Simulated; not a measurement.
A set of 12 reactions (stannylene extrusion), with CCSD(T)/CBS values in kJ/mol:

| reaction | ΔE |
| --- | --- |
| `[F][SnH]([SH])[Cl]` → HCl + `[F][Sn][SH]` | 51.9 |
| `[OH][Sn]([OH])([F])[Cl]` → `OF` + `[OH][Sn][Cl]` | 466.3 |
| `C[O][Sn]([CH3])([CH3])[Si](F)(F)F` → `CO[Si](F)(F)F` + `[CH3][Sn][CH3]` | 1.5 |
| `C[N](C)[SnH2][OH]` → H₂ + `C[N](C)[Sn][OH]` | -31.6 |
| `[OH][Sn]([OH])([F])[Cl]` → `[F][Sn][Cl]` + `OO` | 345.5 |
| `[F][SnH]([SH])[Cl]` → H–F + `[SH][Sn][Cl]` | 18.4 |
| `[F][SnH]([SH])[Cl]` → `[F][Sn][Cl]` + H₂S | 16.9 |
| `C=[CH][SnH]([CH3])[F]` → `[CH3][Sn][F]` + `C=C` | 11.3 |
| `CC(C)[O][SnH2][F]` → `CC(C)[O][Sn][F]` + H₂ | -36.2 |
| `C[O][Sn]([CH3])([CH3])[Si](F)(F)F` → `C[O][Sn][CH3]` + `C[Si](F)(F)F` | 3.8 |
| `N[BH][SnH]([F])[Cl]` → `[F][Sn][Cl]` + `BN` | -23.2 |
| `[SiH3][Sn]([Cl])([Cl])[Cl]` → `[Cl][Sn][Cl]` + `[SiH3]Cl` | -0.5 |

Program: an electronic-structure code. Geometries: PBE0-D4/def2-TZVP. ΔE: electronic, gas phase. CCSD(T)/CBS is the MP2 limit (def2-TZVPP, def2-QZVPP) plus CCSD(T) − MP2 in def2-TZVPP, frozen cores. This one scheme is used for every species. Functionals use def2-TZVPP. B3LYP here is the variant with VWN-RPA as its local correlation; programs differ in this. Elements past krypton have def2 core potentials. For Sn outer-core shells are correlated without core-valence functions, which leaves a few kJ/mol of doubt a bond. Each species was taken in one conformer, which may not be the lowest.

Task: Give the mean, mean absolute and largest difference (level minus CCSD(T)/CBS, kJ/mol) for: PBE-D4, r2SCAN-D4, PBE0-D4, ωB97X-V, B2PLYP, PBE, r2SCAN, PBE0, B3LYP, HF/def2-TZVPP, MP2/def2-TZVPP, CCSD/def2-TZVPP, HF/def2-QZVPP, SCS-MP2/def2-QZVPP. (Estimate.)

Result: Computed: 
```csv
level,mean,mean absolute,largest
PBE-D4,-19.9,21.6,-59.3
r2SCAN-D4,-5.3,6.2,-20.6
PBE0-D4,-4.0,7.1,-29.0
ωB97X-V,4.7,9.0,19.6
B2PLYP,-22.5,22.5,-29.6
PBE,-27.1,27.1,-65.7
r2SCAN,-7.6,8.3,-22.3
PBE0,-10.6,11.5,-35.7
B3LYP,-38.3,38.3,-61.3
HF/def2-TZVPP,-7.8,19.5,-56.6
MP2/def2-TZVPP,-2.1,6.0,10.0
CCSD/def2-TZVPP,-3.2,6.8,-18.5
HF/def2-QZVPP,-7.1,20.7,-57.6
SCS-MP2/def2-QZVPP,-7.0,8.1,-13.8
```

The largest T1 diagnostic in the set is 0.017, for `C[N](C)[Sn][OH]` (customary mark 0.02).

CCSD(T)/CBS is a level of theory with its own doubt, and the functionals carry their triple-zeta basis error, so these figures describe this set and don't rank the functionals.

Wall-clock times of runs on species here (2 to 18 atoms): PBE-D4/def2-TZVPP single point (29 runs), 0.1 to 14 s each on 2 to 6 threads, plus one NVIDIA H100 GPU for 4 of the runs; wB97X-V/def2-TZVPP single point (29 runs), 0.15 to 12 s each on 2 to 6 threads, plus one NVIDIA H100 GPU for 4 of the runs; CCSD(T)/def2-QZVPP single point (12 runs), 0.15 to 78 s each on 2 to 4 threads, plus one NVIDIA H100 GPU for 2 of the runs; PBE0-D4/def2-TZVP vibrational analysis (25 runs), 0.15 s to 4.2 min each on 2 to 4 threads, plus one NVIDIA H100 GPU for one of the runs. They ran on various AMD EPYC, Arm Neoverse and Intel Xeon processors (where recorded). Some hosts and some GPUs were shared, so the times are rough. The program was a development build.
